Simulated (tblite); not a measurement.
C4H10BO3, charge -1, singlet, at a GFN2-xTB geometry (a state made from the parent by changing its charge); GFN1-xTB with ALPB(water) (tblite).

Here is a job for tblite.
```
$ tblite run mol.xyz --method gfn1 --charge -1 --spin 0 --alpb water --json tblite.json --no-restart

# file mol.xyz
18

C     -3.26261614    -0.56582763    -0.16694160
C     -2.32174130     0.63244116     0.02188148
O     -1.11347288     0.45950418    -0.63171982
B     -0.00499610    -0.02704256     0.19772690
O     -0.00985833    -0.22043756     1.44745393
O      1.11241867    -0.24184755    -0.72964608
C      2.31449291    -0.60703497    -0.14778705
C      3.28194474     0.57816771    -0.02031026
H     -4.21583913    -0.38898045     0.33242504
H     -3.43824839    -0.73980813    -1.22727908
H     -2.78977802    -1.44760489     0.25682350
H     -2.14822407     0.77225908     1.10092651
H     -2.80881659     1.54089258    -0.37898644
H      2.78439080    -1.38973032    -0.77260667
H      2.13290651    -1.02067232     0.85713264
H      4.22878189     0.25624760     0.41449614
H      2.82827336     1.33137375     0.61819856
H      3.46635318     1.01700560    -0.99952435
```

The log (banner, timings and long lists left out):

```
xTB calculator
 | screened Coulomb repulsion
 | Coulomb electrostatics
 |  * isotropic Klopman-Ohno-Mataga-Nishimoto electrostatics
 |  * onsite third-order electrostatics
 | DFT-D3(BJ) dispersion correction
 | Interactions (3)
 | [1] alpb/gbsa reaction field model
 | [2] cds contribution to solvation
 | [3] empirical free energy shift and standard state/solvent correction

halogen bonding energy    0.0000000000000E+00 Eh
repulsion energy          2.6235479213519E-01 Eh
dispersion energy        -5.7826005776038E-03 Eh
interaction energy        2.5751533800485E-03 Eh
number of electrons       4.8000000000000E+01 e
integral cutoff           2.1261634374110E+01 bohr

------------------------------------------------------------
  cycle        total energy    energy error   density error
------------------------------------------------------------
      1     -29.40413340403  -2.9663281E+01   6.5107105E-01
      2     -29.78873090084  -3.8459750E-01   3.5285724E-01
      3     -29.79773877723  -9.0078764E-03   1.3142421E-01
      4     -29.79655587001   1.1829072E-03   5.5430097E-02
      5     -29.80789726945  -1.1341399E-02   6.9619828E-03
      6     -29.80797623125  -7.8961801E-05   5.5947595E-03
      7     -29.80808661582  -1.1038457E-04   1.3316275E-03
      8     -29.80809061939  -4.0035721E-06   8.5102683E-04
      9     -29.80809324146  -2.6220657E-06   9.2797282E-05
     10     -29.80809326349  -2.2028122E-08   3.7379104E-05
     11     -29.80809326768  -4.1964690E-09   1.3815695E-05
------------------------------------------------------------

electronic energy        -3.0067240612622E+01 Eh
total energy             -2.9808093267684E+01 Eh

Post processing:
 | Mayer-Wiberg bond orders

[Info] JSON dump of results written to 'tblite.json'
```
